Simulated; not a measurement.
`C=[CH][AlH][CH2][SiH3]` + `O=CO` → `O=COC[SiH3]` + `C=[CH][AlH2]`  (substitution at a C–Al bond)

Program: an electronic-structure code. Geometries: PBE0-D4/def2-TZVP. ΔE: electronic, gas phase. CCSD(T)/CBS adds triple-zeta CCSD(T) − MP2 to the extrapolated MP2 energy (def2 sets, frozen cores). This one scheme is used for every species. Functionals use def2-TZVPP. B3LYP here is the variant with VWN-RPA as its local correlation; programs differ in this. One conformer a species, not always the lowest.

Task: Is it downhill or uphill in electronic energy at CCSD(T)/CBS, and by how much? (An estimate is asked.)

Result: Computed: Uphill: ΔE = +118.2 kJ/mol.

Task: What do these levels give: B3LYP-D4, PBE, r2SCAN, CCSD(T)/def2-TZVPP, SCS-MP2/def2-QZVPP, CCSD/CBS(def2)? (An estimate is asked.)

Result: The calculation gave: B3LYP-D4 109.8, PBE 112.8, r2SCAN 117.1, CCSD(T)/def2-TZVPP 115.6, SCS-MP2/def2-QZVPP 116.8, CCSD/CBS(def2) 117.8 kJ/mol.

Largest T1 diagnostic among the species: 0.016.

The D4 term adds +3.3 kJ/mol with B3LYP and +2.2 kJ/mol with PBE0; it sums over pairs of atoms, weighted by their polarisabilities, and B3LYP, whose exchange is more repulsive, gets the larger term. In def2-TZVPP, CCSD(T) changes the Hartree–Fock value by +12.8 kJ/mol (the triples alone add +0.4 kJ/mol) and MP2 changes it by +21.2 kJ/mol. From PBE to PBE0 (25 % exact exchange), in def2-TZVPP and without D4, ΔE moves by +4.2 kJ/mol.

Wall times of runs on species here (5 to 14 atoms): PBE0-D4/def2-TZVPP single point (4 runs), 1 to 3.7 s each on 2 to 4 threads; PBE0-D4/def2-TZVP relaxation (4 runs), 9 to 63 s each on 2 to 4 threads; CCSD(T)/def2-TZVPP single point (4 runs), 11 s to 10 min each on 2 to 4 threads; CCSD(T)/def2-QZVPP single point, 8 min on 2 threads. They ran on various AMD EPYC and Arm Neoverse processors (where recorded). Some hosts were shared, and the program was a development build.
